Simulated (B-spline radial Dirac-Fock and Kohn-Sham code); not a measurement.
# Binding energies of U⁴⁶⁺ at several levels of theory

System: the U⁴⁶⁺ ion, [Kr] 4d10.

The density-functional columns are spherical, spin-unpolarised Dirac-Kohn-Sham results without Breit or QED terms: −ε is minus the orbital energy of the initial state and ΔSCF the difference of two total energies. The reference in the last column comes from relaxed Dirac-Fock hole states (ΔSCF) with Breit and QED corrections and a finite nucleus. All numbers are from a radial B-spline solver, in eV; a selection of levels is shown. The Kohn-Sham columns are given as differences from the reference. For the 1s level of heavy atoms much of the gap between ΔSCF and the reference is the Breit and QED part, -737.1 eV here; for other levels the error of the functional can be larger.

```
     level  LDA −ε − DF  LDA ΔSCF − DF  Dirac-Fock
    K (1s)        -66.9         +733.5    117739.9
   L1 (2s)       -213.6          -35.6     23913.7
L2 (2p1/2)       -140.4          +84.1     23097.2
L3 (2p3/2)       -181.8           -1.1     19316.5
   M1 (3s)       -133.7          -62.4      7671.7
M2 (3p1/2)       -108.2          -32.3      7307.5
M3 (3p3/2)       -107.5          -39.7      6412.6
M4 (3d3/2)        -81.9           -3.8      5846.5
M5 (3d5/2)        -84.6           -9.1      5667.3
   N1 (4s)        -69.8          -32.2      3338.2
N2 (4p1/2)        -55.9          -17.8      3172.4
N3 (4p3/2)        -56.6          -21.5      2895.2
N4 (4d3/2)        -33.4           +2.9      2633.0
N5 (4d5/2)        -34.4           +1.1      2578.3
```

For the outermost level NIST gives 2578 ± 4 eV (theoretical); the differences from it are LDA −ε -34.09, LDA ΔSCF +1.41, Dirac-Fock +0.35 eV.

Values without a named source are computed, but for edge energies of neutral atoms, which are taken from tables.
